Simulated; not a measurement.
Two isomers of C2H6GeO2: A = `[OH][Ge]1([OH])[CH2][CH2]1`, B = `[CH3][GeH2][O]C=O`.

Computed with an electronic-structure code on PBE0-D4/def2-TZVP structures; ΔE is electronic, products minus reactants. CBS: MP2 limit from def2 TZ/QZ plus the TZ coupled-cluster correction, frozen cores. DFT in def2-TZVPP. B3LYP here is the variant with VWN-RPA as its local correlation; programs differ in this. For Ge outer-core shells are correlated without core-valence functions, which leaves a few kJ/mol of doubt a bond. Scalar relativity is left out up to krypton. Each species was taken in one conformer, which may not be the lowest.

A:

```xyz
11

O     1.919    0.671   -0.843
Ge    0.451    0.470    0.130
O     0.375    1.839    1.237
C    -1.108   -0.446   -0.503
C    -0.312   -1.194    0.646
H     1.762    0.462   -1.767
H     0.777    2.618    0.841
H    -2.092   -0.080   -0.225
H    -1.113   -0.942   -1.469
H     0.169   -2.122    0.355
H    -0.827   -1.275    1.598
```

B:

```xyz
11

C     0.313   -0.318   -1.548
Ge    0.731    0.711    0.036
O    -0.759    0.795    1.124
C    -1.146   -0.358    1.626
O    -0.616   -1.418    1.416
H    -0.603    0.059   -2.004
H     1.126   -0.226   -2.271
H     0.181   -1.365   -1.280
H     0.920    2.207   -0.253
H     1.882    0.154    0.881
H    -2.029   -0.241    2.273
```

(1) Which is lower in electronic energy at CCSD(T)/CBS, and by how much? (An estimate is asked.)

(2) Give E(B) − E(A) in kcal/mol with HF/def2-TZVPP, MP2/def2-TZVPP, B3LYP-D4, r2SCAN-D4, CCSD/def2-TZVPP, B2PLYP, PBE-D4. (An estimate is asked.)

Largest T1 diagnostic: 0.014.

## Answers

(1) The program gave: B, by 17.7 kcal/mol.

(2) Computed: HF/def2-TZVPP -29.9, MP2/def2-TZVPP -17.1, B3LYP-D4 -25.4, r2SCAN-D4 -22.8, CCSD/def2-TZVPP -20.3, B2PLYP -23.0, PBE-D4 -22.6. None reverses the order clearly.

In def2-TZVPP, CCSD(T) changes the Hartree–Fock value by +9.7 kcal/mol (the triples alone add +0.2 kcal/mol) and MP2 changes it by +12.7 kcal/mol. From PBE to PBE0 (25 % exact exchange), in def2-TZVPP and without D4, E(B) − E(A) moves by +1.5 kcal/mol.

Wall-clock times of runs on species here (11 atoms): PBE-D4/def2-TZVPP single point (2 runs), 2.8 to 3.1 s each; PBE0-D4/def2-TZVPP single point (2 runs), 3.4 to 3.9 s each; B3LYP-D4/def2-TZVPP single point (2 runs), 5.5 to 6 s each; PBE0-D4/def2-TZVP relaxation (2 runs), 60 to 73 s each; PBE0-D4/def2-TZVP vibrational analysis, 3.5 min; CCSD(T)/def2-TZVPP single point (2 runs), 4.9 to 5.6 min each. They ran on 4 threads of Arm Neoverse V1. The hosts were shared, so the times are rough. The program was a development build.
